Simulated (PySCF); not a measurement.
TeAt⁺ at PBE0

Level: PBE0. PySCF, scalar-relativistic core potentials, basis sets Te cc-pVDZ-PP with ECP28, At cc-pVDZ-PP with ECP60.

* state: ³Σ⁻ (triplet), unpaired electrons π ↑↑
* bond length: 2.668 Å
* harmonic wavenumber: 217 cm⁻¹
* force constant: 2.22 mdyn/Å
* rotational constant Be: 0.02950 cm⁻¹
* anharmonicity ωexe: 0.381 cm⁻¹
* vibration–rotation constant αe: 6.33e-05 cm⁻¹
* bond order (Mayer): 1.74
* dipole moment (positive dipole points towards At; it is taken about the centre of mass and depends on that origin): -2.22 D

These are scalar-relativistic numbers at best; spin–orbit coupling would shift them, the dissociation energy most. The state is the lowest determinant that a PBE0 search found; another state may lie lower at other levels.
